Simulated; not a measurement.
As I, 33 electrons, occupied as [Ar] 3d10 4s2 4p3. All-electron calculation, scalar-relativistic Kohn-Sham, BLYP, spin-polarised, spherical densities, point nucleus; open shells are filled with parallel spins first. Program: a radial shooting solver on a logarithmic mesh with Libxc functionals.

Unscreened Slater integrals over Kohn-Sham orbitals (eV). They are taken over the spin-up orbitals.

\begin{tabular}{lr}
integral & value \\ \hline
F0(4p,4p) & 9.8167 \\
F2(4p,4p) & 5.0086 \\
F0(4p,4s) & 10.982 \\
G1(4p,4s) & 6.9764 \\
F0(4p,3d) & 13.012 \\
F2(4p,3d) & 2.3823 \\
G1(4p,3d) & 0.83566 \\
G3(4p,3d) & 0.72968 \\
F0(4p,3p) & 13.096 \\
F2(4p,3p) & 2.1159 \\
G0(4p,3p) & 0.49387 \\
G2(4p,3p) & 0.56329 \\
F0(4s,4s) & 12.701 \\
F0(4s,3d) & 16.291 \\
G2(4s,3d) & 1.4658 \\
F0(4s,3p) & 16.443 \\
G1(4s,3p) & 0.98508 \\
F0(3d,3d) & 36.950 \\
F2(3d,3d) & 17.343 \\
F4(3d,3d) & 10.840 \\
F0(3d,3p) & 38.176 \\
F2(3d,3p) & 18.157 \\
G1(3d,3p) & 22.172 \\
G3(3d,3p) & 13.607 \\
F0(3p,3p) & 39.816 \\
F2(3p,3p) & 19.906 \\
\end{tabular}

Derived for the open shells (J is the average intra-shell exchange parameter used in DFT+U). 4p: J = F2/5 = 1.002 eV.

The calculation behind this needed 0.22 s of wall time on one thread (processor not recorded).
